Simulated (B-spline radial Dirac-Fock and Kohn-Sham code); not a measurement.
**Neutral moscovium: differential elastic cross section for electrons at 1 keV**

The computed values come from a radial finite-basis atomic code: relativistic (Dirac) partial waves in the static field of the Dirac-Fock atom with Furness-McCarthy exchange, without polarisation or absorption potentials.

```
θ (°)  dσ/dΩ (Å²/sr)  Sherman function
    0           67.4             0.000
    1           64.6             0.000
    2           57.0             0.000
    3           47.0            -0.001
    5           27.8            -0.001
    7           15.2            -0.001
   10           6.12            -0.001
   15           1.76             0.013
   20          0.857             0.036
   25          0.546             0.035
   30          0.336             0.000
   40         0.0931            -0.215
   50         0.0988             0.030
   60          0.125             0.226
   70         0.0443             0.461
   80        0.00630            -0.982
   90         0.0777            -0.246
  100          0.108            -0.112
  110         0.0366            -0.081
  120        0.00589            -0.582
  130         0.0657            -0.109
  140         0.0775            -0.075
  150        0.00983            -0.113
  160         0.0423             0.032
  170          0.233             0.004
  180          0.353             0.000
```

Q: What integrated cross sections go with this distribution?

A: The total elastic cross section is 3.64 Å², the first transport cross section 0.810 Å² and the second, weighted with (3/2) sin²θ, 0.939 Å². The mean deflection is ⟨1 − cos θ⟩ = 0.223, and 11 % of the collisions scatter beyond 90°.

On this grid of angles the cross section has minima near 40°, 80°, 120°, 150°, from interference among the few low partial waves with large phase shifts.
